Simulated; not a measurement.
Isoelectronic series with 73 electrons, all held in the configuration [Xe] 4f14 5d5, which need not be the ground one along the series. Method: scalar-relativistic Kohn-Sham, r2SCAN, spin-unpolarised, spherical densities, finite nucleus; meta-GGA in the generalised Kohn-Sham scheme; Fermi nuclear charge, rms radius of each element as measured or else 0.836 A^(1/3) + 0.57 fm; computed with a radial shooting solver on a logarithmic mesh with Libxc functionals. Total energies (hartree) and orbital eigenvalues (hartree):

ion    E (hartree)         5d         5p         5s
Fm27+  -34409.1172  -28.55481  -34.63939  -40.83440
Db32+  -39007.6830  -37.45286  -44.70578  -52.71638
Ds37+  -44032.4918  -47.42549  -55.98308  -66.30789
Mc42+  -49535.3677  -58.47347  -68.49460  -81.78795

Run times: 4 timed runs behind this took 0.13 s of wall time each, on one thread (processor not recorded).
